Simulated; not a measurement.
`CB(O)[SiH3]` + NH₃ → `CB(N)[SiH3]` + H₂O at 400 K and 1 bar (ligand exchange at a B–O bond).

Isolated molecules relaxed with PBE0-D4/def2-TZVP; ΔE leaves out vibrations. CBS: MP2 limit from def2 TZ/QZ plus the TZ coupled-cluster correction, frozen cores. This one scheme is used for every species. One conformer a species, not always the lowest.

| species | CCSD(T)/CBS energy (Eh) | H − E (kJ/mol) | S (J/(mol·K)) |
| --- | --- | --- | --- |
| `CB(O)[SiH3]` | -431.35573 | 242.7 | 372.5 |
| NH₃ | -56.50880 | 104.2 | 203.1 |
| `CB(N)[SiH3]` | -411.48616 | 277.1 | 371.7 |
| H₂O | -76.37941 | 69.8 | 198.6 |

H − E and S are ideal-gas, rigid-rotor, harmonic terms from PBE0-D4/def2-TZVP, for one conformer and one mirror image of each species. 1 Eh = 2625.50 kJ/mol, R = 8.31446 J/(mol·K).

By hand: ΔE, ΔH, ΔS and ΔG.

ΔE = (-411.48616) + (-76.37941) − (-431.35573) − (-56.50880) = -0.00104 Eh = -2.7 kJ/mol. Δ(H − E) = 277.1 + 69.8 − 242.7 − 104.2 = 0.0, so ΔH = -2.7 kJ/mol. ΔS = 371.7 + 198.6 − 372.5 − 203.1 = -5.3 J/(mol·K). ΔG = -2.7 − 400 × (-5.3)/1000 = -0.6 kJ/mol.

By hand: the equilibrium constant, and the temperature at which ΔG would vanish if ΔH and ΔS stayed fixed.

log₁₀ K = −ΔG/(RT ln 10) = 0.1. ΔG = 0 at ΔH/ΔS = 509 K, though so small a ΔH makes that figure unsure.

TΔS isn't small against ΔH here. The sign of ΔG lies within the doubt. A doubt of 5 kJ/mol in ΔE shifts log₁₀ K by 0.7 here. Other conformers and mirror images would add mixing entropy, several J/(mol·K) or more a flexible species. Modes under 60 cm⁻¹, often nearly free rotors, make the harmonic entropy too high. These are equilibria of isolated gas molecules and say nothing of rates. Largest T1 diagnostic: 0.013 (customary marks: 0.02 for closed shells, 0.045 for open ones).

Wall-clock times of runs on species here (3 to 12 atoms): PBE0-D4/def2-TZVP relaxation (4 runs), 0.8 to 63 s each; PBE0-D4/def2-TZVP vibrational analysis (4 runs), 0.8 s to 3.9 min each. They ran on 2 threads of various AMD EPYC, Arm Neoverse and Intel Xeon processors (where recorded). Some hosts were shared with other jobs. The program was a development build.
